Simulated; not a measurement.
Question: Coulomb parameter of the 5d shell of the tantalum ion Ta2+ in the model configuration [Xe] 4f14 5d1.5 6p1.5, as a second difference U = [E(n + 0.5) + E(n - 0.5) - 2 E(n)] / (0.5)^2 with all orbitals relaxed. "Bare": the charge of the atom changes with n. "Screened": the 6p shell takes up the change at fixed total charge, which measures U(5d,5d) + U(6p,6p) - 2 U(5d,6p). Calculated with a radial shooting solver on a logarithmic mesh with Libxc functionals: scalar-relativistic Kohn-Sham, BLYP, spin-unpolarised, spherical densities, point nucleus. Estimate both.

Answer: U(bare) = 10.667 eV, U(screened by 6p) = 1.807 eV, against the Slater integral F0(5d,5d) = 13.203 eV with frozen orbitals.

Timing: 5 timed runs behind this took 0.18 to 0.19 s of wall time each (median 0.18 s), on one thread (processor not recorded).
